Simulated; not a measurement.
Reactions of C$_{2}$H$_{7}$FO$_{2}$Sn (`C[O][SnH]([F])[O]C`).

Program: an electronic-structure code. Geometries: PBE0-D4/def2-TZVP. ΔE: electronic, gas phase. CCSD(T)/CBS adds triple-zeta CCSD(T) − MP2 to the extrapolated MP2 energy (def2 sets, frozen cores). This one scheme is used for every species, atoms too. Functionals use def2-TZVPP. No spin–orbit coupling; open shells (•) take unrestricted orbitals. Spin–orbit coupling would lower the free atoms: a little for C, F, O; strongly for Sn. Elements past krypton have def2 core potentials. For Sn outer-core shells are correlated without core-valence functions, so the limit isn't a true one: a few kJ/mol of doubt a bond, and 10 to 20 or more in all where bonds break to atoms. One conformer a species, not always the lowest.

```csv
reaction,CCSD(T)/CBS(def2) (kcal/mol)
`C[O][SnH]([F])[O]C` + `[OH][Al]([OH])[F]` → `C[O][Sn]([F])([F])[O]C` + `[OH][AlH][OH]`,33.5
`C[O][SnH]([F])[O]C` + HCl → `C[O][SnH]([Cl])[O]C` + H–F,-9.1
`C[O][SnH]([F])[O]C` + `O[SiH3]` → `C[O][SnH]([F])[O][SiH3]` + CH₃OH,-5.5
`C[O][SnH]([F])[O]C` → `C[O][Sn][O]C` + H–F,4.9
`C[O][SnH]([F])[O]C` + HCl → `C[O][SnH]([F])[Cl]` + CH₃OH,-15.7
`C[O][SnH]([F])[O]C` → `C[O]`• + `C[O][SnH][F]`•,85.8
`C[O][SnH]([F])[O]C` → 2 C• + F• + 7 H• + 2 O• + Sn•,1118.2
`C[O][SnH]([F])[O]C` + CH₃NH₂ → `C[NH][SnH]([F])[O]C` + CH₃OH,?
`C[O][SnH]([F])[O]C` + H₂ → `C[O][SnH2][F]` + CH₃OH,?
`C[O][SnH]([F])[O]C` + `CN[SiH](N)[SiH3]` → `C[NH][SnH]([F])[O]C` + `CO[SiH](N)[SiH3]`,?
```

**Question.** Fill in the missing values. (Estimate.)

**Answer.** The calculation gave: `C[O][SnH]([F])[O]C` + CH₃NH₂ → `C[NH][SnH]([F])[O]C` + CH₃OH: +5.4 kcal/mol; `C[O][SnH]([F])[O]C` + H₂ → `C[O][SnH2][F]` + CH₃OH: +3.0 kcal/mol; `C[O][SnH]([F])[O]C` + `CN[SiH](N)[SiH3]` → `C[NH][SnH]([F])[O]C` + `CO[SiH](N)[SiH3]`: -5.8 kcal/mol.

Largest T1 diagnostic: 0.019, for `C[O]`•.

Wall-clock times of runs on species here (2 to 15 atoms): PBE0-D4/def2-TZVPP single point (20 runs), 0.05 to 7 s each on 2 to 4 threads, plus one NVIDIA H100 GPU for 7 of the runs; PBE0-D4/def2-TZVP relaxation (20 runs), 0.15 s to 2.7 min each on 2 to 4 threads, plus one NVIDIA H100 GPU for 7 of the runs. They ran on various AMD EPYC, Arm Neoverse and Intel Xeon processors (where recorded). Some hosts and some GPUs were shared with other jobs. The program was a development build.
